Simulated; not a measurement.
Neutral meitnerium, configuration [Rn] 5f14 6d7 7s1 6f1 (a chosen configuration; the ground configuration is not known).

All-electron calculation, Dirac Kohn-Sham, PBE, spin-unpolarised, spherical densities, finite nucleus; open shells are shared between the two j in proportion to 2j + 1; Fermi nuclear charge, rms radius 6.02 fm (estimated from 0.836 A^(1/3) + 0.57 fm). Program: a radial shooting solver on a logarithmic mesh with Libxc functionals.

Energy parts (eV):
part                       energy
total                 -1195936.93
kinetic                1656965.31
electron-nucleus      -3264904.87
Hartree                 430092.89
exchange-correlation    -18090.27

Orbitals (lengths in bohr, moments of r in powers of bohr; r(90%) holds 90 % of the orbital's charge):
orbital      occ.  eigenvalue (eV)  r(90%)      <r^2>      <r>
1s1/2           2        -177788.6  0.0196  0.0001552  0.01035
2s1/2           2        -35643.20  0.0684   0.002214  0.04245
2p1/2           2        -34689.49  0.0579   0.001442  0.03319
2p3/2           4        -25393.53  0.0751   0.002591  0.04605
3s1/2           2        -9473.705   0.167    0.01456   0.1121
3p1/2           2        -9009.181   0.159    0.01276   0.1038
3p3/2           4        -6776.205   0.190    0.01873   0.1267
3d3/2           4        -6045.444   0.168    0.01375   0.1082
3d5/2           6        -5650.656   0.177    0.01528   0.1145
4s1/2           2        -2661.756   0.345    0.06565   0.2407
4p1/2           2        -2436.347   0.343    0.06387   0.2364
4p3/2           4        -1807.466   0.402    0.08822   0.2786
4d3/2           4        -1455.166   0.399    0.08420   0.2703
4d5/2           6        -1350.626   0.415    0.09123   0.2818
4f5/2           6        -887.4589   0.399    0.07904   0.2615
4f7/2           8        -857.0699   0.406    0.08216   0.2669
5s1/2           2        -670.6660   0.675     0.2573   0.4794
5p1/2           2        -571.6579   0.693     0.2684   0.4885
5p3/2           4        -396.0704   0.812     0.3687   0.5731
5d3/2           4        -251.5371   0.882     0.4231   0.6109
5d5/2           6        -226.2920   0.920     0.4602   0.6371
6s1/2           2        -117.7493    1.42      1.122    1.003
6p1/2           2         -83.8948    1.54      1.310    1.081
5f5/2           6         -58.7293    1.17     0.6910   0.7679
5f7/2           8         -53.8163    1.20     0.7275   0.7874
6p3/2           4         -50.4859    1.91      1.979    1.328
7s1/2           1         -13.9632    3.72      7.400    2.565
6d3/2         2.8         -13.8208    2.78      3.898    1.832
6d5/2         4.2         -11.4925    3.02      4.556    1.976
7p1/2           0          -7.5761    4.69      11.39    3.165
7p3/2           0          -4.8051    6.02      18.85    4.067
7d3/2           0          -1.1045    15.7      118.3    10.05
7d5/2           0          -1.0597    16.4      131.4    10.65
6f5/2    0.428571          -0.4326    23.8      322.6    17.21
6f7/2    0.571429          -0.4325    23.8      322.6    17.22

The highest occupied level is 6f7/2 at -0.433 eV. The configuration is held as typed, so some empty levels lie below it. The electron density at the nucleus is 2.675e+07 e/bohr^3. The density falls to 0.001 e/bohr^3 at r = 4.21 bohr. Summed over all electrons, <r^2> = 392.7 bohr^2, which gives a Langevin (diamagnetic) susceptibility term of -311 x 10^-6 cm^3/mol.

Run time: the run behind this took 0.32 s of wall time on one thread (processor not recorded).
